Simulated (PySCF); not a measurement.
**At⁶³⁺: ionisation energy**

At⁶³⁺ [Ar] 3d4 (5D) → At⁶⁴⁺ [Ar] 3d3 (4F), as a difference of total energies. Computed with PySCF 2.14 in an even-tempered Gaussian basis (17 s from 18 bohr⁻², ratio 2.5; 13 p from 24 bohr⁻², ratio 2.5; 7 d from 24 bohr⁻², ratio 2.5; 4 f from 87 bohr⁻², ratio 2.7; 3 g from 130 bohr⁻², ratio 2.7), with the spin-free X2C one-electron Hamiltonian (Gaussian nucleus). Correlated levels: outer shells: [Ne] frozen; virtual orbitals above 40 to 60 times the deepest correlated orbital energy dropped. The calculations carry no spin-orbit coupling.

```csv
method,ionisation energy (eV)
UHF,7000.6
LDA,6998.3
PBE,6997.2
PBE0,6998.6
r2SCAN,6997.4
PBEsol,6997.4
BHandHLYP,6999.6
MP2 (outer shells),7000.9
SCS-MP2 (outer shells),7000.4
```

Spin-orbit coupling is strong in these open shells (close to jj coupling). The scalar numbers leave it out and a first-order estimate fails, so it can dominate the gap to the real levels.

Breit and QED terms and the two-electron picture change are absent.

For comparison: 7068 ± 19 eV (theoretical estimate listed by NIST; NIST Atomic Spectra Database, ionization energies).
